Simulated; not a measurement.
Final energies of Ga(Me)(NH2) ([CH3][Ga][NH2]) in kcal/mol relative to the state "doublet", each level at its own relaxed geometry (unnamed code in def2-TZVP; the program runs unrestricted). These are local relaxations, not a global search.

The multiplicity alone is fixed; the levels may sit in different spatial states of the open shells.

The structure taken as zero, at PBE0/def2-TZVP:

```xyz
8

Ga     0.4943     0.2975     0.8816
C     -0.2378     1.2228    -0.7294
H     -1.1571     1.7465    -0.4596
H     -0.4567     0.4838    -1.5040
H      0.4759     1.9530    -1.1116
N      0.3304    -1.5264     0.9583
H     -0.1020    -2.0859     0.2392
H      0.6529    -2.0915     1.7253
```
Charge 0, spin multiplicity 2.

Some of these ends are very flat (a mode under 20 cm⁻¹), so their symmetry is not resolved and earns no star.

```
state                        ends at PBE0 as   PBE  r2SCAN  B3LYP (VWN5)  PBE0
-------  -----------------------------------  ----  ------  ------------  ----
quartet   bonds of the start, bent, 88° (Cs)  86.2    83.5          88.2     ?
doublet  bonds of the start, bent, 118° (C1)   0.0     0.0           0.0   0.0
```

Question: Estimate the withheld PBE0 energies.

Answer: 
- quartet, PBE0: 87.2
